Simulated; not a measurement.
Results of a calculation; reference values are marked as such.
Am0.25-, configuration [Rn] 5f6.25 6d1 7s2 (fractional occupations, a model configuration).

Code: a radial shooting solver on a logarithmic mesh with Libxc functionals. Model: Dirac Kohn-Sham, BLYP, spin-unpolarised, spherical densities, finite nucleus; open shells are shared between the two j in proportion to 2j + 1; Fermi nuclear charge, rms radius 5.9048 fm.

Energy parts (Ry):
part                        energy
total                  -60994.6878
kinetic                 75926.0961
electron-nucleus      -158548.1202
Hartree                 22646.0438
exchange-correlation    -1018.7074

Orbitals (lengths in bohr, moments of r in powers of bohr; r(max) is where P^2 peaks):
1s1/2: occ. 2; eigenvalue (Ry) -9193.847; <1/r> 129.8; <r> 0.01302; r(max) 0.007664; <r^2> 0.0002391; small-component weight 1.37e-01
2s1/2: occ. 2; eigenvalue (Ry) -1738.418; <1/r> 33.07; <r> 0.05379; r(max) 0.04622; <r^2> 0.003502; small-component weight 3.26e-02
2p1/2: occ. 2; eigenvalue (Ry) -1680.380; <1/r> 33.08; <r> 0.04333; r(max) 0.03265; <r^2> 0.002391; small-component weight 3.28e-02
2p3/2: occ. 4; eigenvalue (Ry) -1349.994; <1/r> 23.66; <r> 0.05397; r(max) 0.04198; <r^2> 0.003552; small-component weight 2.73e-02
3s1/2: occ. 2; eigenvalue (Ry) -443.3836; <1/r> 11.99; <r> 0.1402; r(max) 0.1307; <r^2> 0.02267; small-component weight 1.12e-02
3p1/2: occ. 2; eigenvalue (Ry) -416.4436; <1/r> 11.91; <r> 0.1314; r(max) 0.1206; <r^2> 0.02027; small-component weight 1.12e-02
3p3/2: occ. 4; eigenvalue (Ry) -339.6814; <1/r> 9.417; <r> 0.1505; r(max) 0.1391; <r^2> 0.02635; small-component weight 9.60e-03
3d3/2: occ. 4; eigenvalue (Ry) -296.6633; <1/r> 9.321; <r> 0.1295; r(max) 0.1067; <r^2> 0.01969; small-component weight 9.50e-03
3d5/2: occ. 6; eigenvalue (Ry) -281.3697; <1/r> 8.834; <r> 0.1351; r(max) 0.1115; <r^2> 0.02130; small-component weight 9.10e-03
4s1/2: occ. 2; eigenvalue (Ry) -115.0734; <1/r> 5.146; <r> 0.3039; r(max) 0.2903; <r^2> 0.1044; small-component weight 4.13e-03
4p1/2: occ. 2; eigenvalue (Ry) -102.7148; <1/r> 5.040; <r> 0.3015; r(max) 0.2857; <r^2> 0.1036; small-component weight 4.03e-03
4p3/2: occ. 4; eigenvalue (Ry) -82.37621; <1/r> 4.183; <r> 0.3388; r(max) 0.3212; <r^2> 0.1304; small-component weight 3.41e-03
4d3/2: occ. 4; eigenvalue (Ry) -62.62397; <1/r> 4.007; <r> 0.3342; r(max) 0.3084; <r^2> 0.1287; small-component weight 3.20e-03
4d5/2: occ. 6; eigenvalue (Ry) -58.92255; <1/r> 3.835; <r> 0.3452; r(max) 0.3184; <r^2> 0.1370; small-component weight 3.05e-03
4f5/2: occ. 6; eigenvalue (Ry) -32.92160; <1/r> 3.581; <r> 0.3313; r(max) 0.2687; <r^2> 0.1282; small-component weight 2.71e-03
4f7/2: occ. 8; eigenvalue (Ry) -31.93038; <1/r> 3.517; <r> 0.3367; r(max) 0.2731; <r^2> 0.1322; small-component weight 2.65e-03
5s1/2: occ. 2; eigenvalue (Ry) -25.90948; <1/r> 2.308; <r> 0.6268; r(max) 0.5979; <r^2> 0.4393; small-component weight 1.37e-03
5p1/2: occ. 2; eigenvalue (Ry) -20.97274; <1/r> 2.198; <r> 0.6491; r(max) 0.6128; <r^2> 0.4732; small-component weight 1.27e-03
5p3/2: occ. 4; eigenvalue (Ry) -15.96058; <1/r> 1.876; <r> 0.7286; r(max) 0.6852; <r^2> 0.5959; small-component weight 1.05e-03
5d3/2: occ. 4; eigenvalue (Ry) -8.69291; <1/r> 1.656; <r> 0.8077; r(max) 0.7340; <r^2> 0.7410; small-component weight 8.52e-04
5d5/2: occ. 6; eigenvalue (Ry) -7.94476; <1/r> 1.589; <r> 0.8355; r(max) 0.7574; <r^2> 0.7929; small-component weight 8.04e-04
5f5/2: occ. 2.67857; eigenvalue (Ry) -0.28940; <1/r> 1.052; <r> 1.286; r(max) 0.9425; <r^2> 2.071; small-component weight 3.83e-04
5f7/2: occ. 3.57143; eigenvalue (Ry) -0.19975; <1/r> 1.018; <r> 1.336; r(max) 0.9617; <r^2> 2.263; small-component weight 3.62e-04
6s1/2: occ. 2; eigenvalue (Ry) -3.75398; <1/r> 0.9703; <r> 1.381; r(max) 1.263; <r^2> 2.131; small-component weight 3.34e-04
6p1/2: occ. 2; eigenvalue (Ry) -2.30516; <1/r> 0.8588; <r> 1.542; r(max) 1.373; <r^2> 2.679; small-component weight 2.67e-04
6p3/2: occ. 4; eigenvalue (Ry) -1.50136; <1/r> 0.7176; <r> 1.802; r(max) 1.576; <r^2> 3.668; small-component weight 1.95e-04
6d3/2: occ. 0.4; eigenvalue (Ry) -0.05570; <1/r> 0.4016; <r> 3.350; r(max) 2.271; <r^2> 14.16; small-component weight 5.92e-05
6d5/2: occ. 0.6; eigenvalue (Ry) -0.02132; <1/r> 0.3602; <r> 3.804; r(max) 2.439; <r^2> 18.83; small-component weight 4.75e-05
7s1/2: occ. 2; eigenvalue (Ry) -0.21925; <1/r> 0.3116; <r> 4.041; r(max) 3.357; <r^2> 18.67; small-component weight 3.54e-05

The highest occupied level is 6d5/2 at -0.290 eV. The electron density at the nucleus is 7.885e+06 e/bohr^3. Summed over all electrons, <r^2> = 108.7 bohr^2, which gives a Langevin (diamagnetic) susceptibility term of -86.1 x 10^-6 cm^3/mol. The density falls to 0.001 e/bohr^3 at r = 5.36 bohr.

The calculation behind this took 0.2 s (wall time) on one thread (processor not recorded).
